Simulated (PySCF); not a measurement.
The same groups moved round the core (azulene methoxy). Gas-phase values, no solvent. One relaxed conformer stands for each flexible species; it need not be the lowest. Strings in code marks are SMILES.

The vertical ionisation energy (Delta-SCF) from two functionals at the same geometries (PBE0-D4/def2-SVP), both in PySCF: PBE-D3(BJ)/def2-TZVP and PBE0-D4/def2-TZVP. Delta-SCF ions had no search for a lower state. 

```csv
species,PBE-D3(BJ)/def2-TZVP (eV)
`c12cc(cc-1ccccc2)OC` (C–O–C–C torsion 0°),7.24
`COc1ccc2cccc-2cc1` (C–O–C–C torsion 0°),7.11
`COc1cccc2cccc-2c1` (C–O–C–C torsion 180°),6.88
```

Question: What does PBE0-D4/def2-TZVP give for each?

Answer: 
- `c12cc(cc-1ccccc2)OC` (C–O–C–C torsion 0°): 7.28
- `COc1ccc2cccc-2cc1` (C–O–C–C torsion 0°): 7.14
- `COc1cccc2cccc-2c1` (C–O–C–C torsion 180°): 6.93
Over these rows, drawn at random from the members with no instability flagged (it was tested for open shells, ions and some series alone), PBE minus PBE0-D4: mean -0.04 eV, from -0.05 eV to -0.03 eV.
